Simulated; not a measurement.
Species: Pb+. Configuration: [Xe] 4f14 5d9.75 6s2 6p1 5f0.25 (fractional occupations, a model configuration). Method: Dirac Kohn-Sham, PBEsol, spin-unpolarised, spherical densities, finite nucleus; open shells fill j = l - 1/2 first; Fermi nuclear charge, rms radius 5.5012 fm; computed with a radial shooting solver on a logarithmic mesh with Libxc functionals.

Normalised radial functions P(r) = r R(r) (large component), r in bohr:

```
   r/bohr * 6p3/2 (the largest magnitude, 0.652, reaches the edge; | marks zero)
 0.004184                             *
 0.004989                             *
 0.005949                             |*
 0.007094                             |*
 0.008391                             |*
  0.01001                             |*
  0.01193                             | *
  0.01423                             | *
  0.01697                             | *
  0.02023                             |  *
  0.02393                             |  *
  0.02854                             |   *
  0.03403                             |   *
  0.04058                             |   *
  0.04838                             |  *
  0.05724                             | *
  0.06825                             |*
  0.08138                            *|
  0.09705                         *   |
   0.1157                        *    |
    0.138                        *    |
   0.1632                         *   |
   0.1946                            *|
   0.2321                             |  *
   0.2768                             |     *
     0.33                             |       *
   0.3935                             |     *
   0.4655                             |*
   0.5551                        *    |
   0.6619                   *         |
   0.7893                *            |
   0.9412                   *         |
    1.113                         *   |
    1.328                             |    *
    1.583                             |             *
    1.888                             |                     *
    2.251                             |                         *
    2.684                             |                          *
    3.175                             |                       *
    3.786                             |                  *
    4.515                             |             *
    5.384                             |       *
     6.42                             |   *
    7.656                             | *
    9.056                             |*
     10.8                             *
    12.88                             *
    15.35                             *
    18.31                             *
    21.83                             *
    25.83                             *
     30.8                             *
    36.72                             *
```

6p3/2 (empty): eigenvalue -10.583 eV, 4 radial nodes at r = 0.0718, 0.204, 0.485, 1.21 bohr, <r> = 3.00 bohr, 90 % of the charge inside 4.44 bohr.

Timing: the run behind this took 0.28 s (wall time) on one thread of Arm Neoverse N1. The host was shared with other jobs, which can slow a run.
